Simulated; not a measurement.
Basis sets compared for Mo2(O2CCF3)4 (Mo₂C₈O₈F₁₂). Charge 0, multiplicity 1. Geometry PBE-D4/def2-SVP. The program on 2 threads of AMD EPYC 7R13 on a shared host and a share (18 GiB) of an NVIDIA H100 80GB HBM3; times are rough, and most runs start from earlier orbitals.

Cartesian coordinates in Å:
```
Mo -0.2708 0.3270 -0.9683
Mo 0.1992 -0.3178 0.9865
O -1.1392 2.0833 -0.2526
C -1.1360 2.2446 1.0128
C -1.6986 3.5577 1.5839
F -0.6968 4.4593 1.6795
F -2.6490 4.0570 0.7812
F -2.2148 3.3605 2.8057
O -0.6397 1.3969 1.8267
O -2.1292 -0.6176 -0.9059
C -2.4152 -1.2396 0.1706
C -3.7487 -2.0039 0.2384
F -4.1879 -2.0810 1.5027
F -4.6802 -1.4001 -0.5137
F -3.5616 -3.2571 -0.2305
O -1.6291 -1.3039 1.1732
O 0.5738 -1.3851 -1.8089
C 1.0737 -2.2311 -0.9954
C 1.7706 -3.4749 -1.5737
F 1.2069 -3.8377 -2.7349
F 1.7021 -4.5006 -0.7131
F 3.0710 -3.1853 -1.7973
O 1.0735 -2.0711 0.2701
O 1.5572 1.3151 -1.1542
C 2.3412 1.2549 -0.1498
C 3.7260 1.9161 -0.2612
F 3.6916 2.9507 -1.1127
F 4.1415 2.3484 0.9385
F 4.6117 1.0064 -0.7222
O 2.0568 0.6291 0.9248
```

In the def2 sets Mo takes a core potential; there is no spin–orbit coupling. Single mean-field runs in def2-SVP, def2-TZVP are fitted with def2-universal-jkfit. The restricted singlet is unstable towards broken spin symmetry in Hartree–Fock (as tested in another run); at PBE-D4/def2-SVP, PBE-D4/def2-TZVP, PBE0-D4/def2-SVP, PBE0-D4/def2-TZVP this wasn't settled.

Binding counts from free atoms (Mo septet, O triplet, C triplet, F doublet) in the same basis, without a counterpoise term.

| level | functions | energy (Eh) | HOMO (eV) | LUMO (eV) | binding per atom (eV) | wall time |
| --- | --- | --- | --- | --- | --- | --- |
| PBE-D4/def2-SVP | 454 | -2238.0466 | -5.93 | -3.56 | 5.48 | 6 s |
| PBE0-D4/def2-SVP | 454 | -2237.8578 | -6.81 | -2.96 | 5.10 | 8 s |

(1) Estimate the rows for PBE-D4/def2-TZVP (with forces), PBE0-D4/def2-TZVP.

## Answers

(1) 
```csv
level,functions,energy (Eh),HOMO (eV),LUMO (eV),binding per atom (eV),wall time
PBE-D4/def2-TZVP (with forces),948,-2240.5634,-5.94,-3.63,5.30,14 s
PBE0-D4/def2-TZVP,948,-2240.3784,-6.69,-2.93,4.96,15 s
```
